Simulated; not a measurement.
Results of a calculation; reference values are marked as such.
Orbital eigenvalues (eV) of the dubnium ion Db2+, [Rn] 5f14 6d2 7s1, at several levels of relativity; Dirac values are averaged over j with weights 2j + 1. Spin-unpolarised spherical Kohn-Sham, BLYP, point nucleus unless stated (finite: rms radius 5.9599 fm), a radial shooting solver on a logarithmic mesh with Libxc functionals. A level marked "c x" has the speed of light scaled by that factor and shares open shells by 2j + 1; other Dirac levels either fill j = l - 1/2 first or share by 2j + 1.

shell  non-rel.  scalar-rel., finite nucleus  Dirac, 2j+1 shares, finite nucleus  Dirac, c x 5  change of magnitude, last against first (%)
4s      -1688.9                      -2316.2                             -2302.4       -1705.6                                        +0.99
4p      -1527.3                      -1712.3                             -1760.1       -1534.2                                        +0.46
4d      -1223.9                      -1220.4                             -1214.2       -1223.8                                        0.00
4f      -797.75                      -739.42                             -734.37       -795.51                                        -0.28
5s      -393.41                      -568.23                             -564.48       -397.97                                        +1.16
5p      -325.44                      -371.37                             -384.83       -327.16                                        +0.53
5d      -203.40                      -198.55                             -197.34       -203.23                                        -0.08
6s      -69.315                      -101.18                             -100.43       -70.062                                        +1.08
5f      -53.839                      -40.801                             -40.255       -53.322                                        -0.96
6p      -49.486                      -54.112                             -56.764       -49.655                                        +0.34
6d      -20.752                      -18.598                             -18.597       -20.667                                        -0.41
7s      -16.664                      -20.695                             -20.662       -16.764                                        +0.60

Cost: 4 timed runs behind this needed 0.19 to 0.3 s of wall time each, on one thread (processor not recorded).
